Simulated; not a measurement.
Computed with an electronic-structure code on PBE0-D4/def2-TZVP structures; ΔE is electronic, products minus reactants. CCSD(T)/CBS adds triple-zeta CCSD(T) − MP2 to the extrapolated MP2 energy (def2 sets, frozen cores). This one scheme is used for every species. DFT in def2-TZVPP. B3LYP here is the variant with VWN-RPA as its local correlation; programs differ in this. Each species was taken in one conformer, which may not be the lowest.

`CO[SiH](C)O` + H₂S → `CO[SiH](O)S` + CH₄  (ligand exchange at the Si–C bond)

```json
{"level": "PBE-D4", "ΔE (kcal/mol)": "-16.3", "difference from CCSD(T)/CBS": "-0.6"}
{"level": "r2SCAN-D4", "ΔE (kcal/mol)": "-16.5", "difference from CCSD(T)/CBS": "-0.8"}
{"level": "PBE0-D4", "ΔE (kcal/mol)": "-16.2", "difference from CCSD(T)/CBS": "-0.5"}
{"level": "B3LYP-D4", "ΔE (kcal/mol)": "-16.0", "difference from CCSD(T)/CBS": "-0.3"}
{"level": "B2PLYP", "ΔE (kcal/mol)": "-15.7", "difference from CCSD(T)/CBS": "0.0"}
{"level": "PBE", "ΔE (kcal/mol)": "-15.9", "difference from CCSD(T)/CBS": "-0.2"}
{"level": "CCSD(T)/def2-TZVPP", "ΔE (kcal/mol)": "-15.1", "difference from CCSD(T)/CBS": "0.6"}
{"level": "HF/def2-QZVPP", "ΔE (kcal/mol)": "-15.3", "difference from CCSD(T)/CBS": "0.4"}
{"level": "MP2/def2-QZVPP", "ΔE (kcal/mol)": "-16.5", "difference from CCSD(T)/CBS": "-0.8"}
{"level": "MP2/CBS(def2)", "ΔE (kcal/mol)": "-16.9", "difference from CCSD(T)/CBS": "-1.2"}
{"level": "CCSD(T)/CBS", "ΔE (kcal/mol)": "-15.7", "difference from CCSD(T)/CBS": "0"}
```

Largest T1 diagnostic among the species: 0.011.

CCSD(T)/CBS has its own doubt, a few kJ/mol and more with outer-core shells, so smaller differences from it don't rank the levels.

Wall times of runs on species here (3 to 13 atoms): PBE-D4/def2-TZVPP single point (4 runs), 0.2 to 15 s each on 2 to 4 threads, plus one NVIDIA H100 GPU for one of the runs; PBE0-D4/def2-TZVP relaxation (4 runs), 0.6 s to 2.1 min each on 2 to 4 threads, plus one NVIDIA H100 GPU for one of the runs. They ran on AMD EPYC 7R13 or Arm Neoverse V1 (where recorded). Some hosts and some GPUs were shared, so the times are rough. The program was a development build.
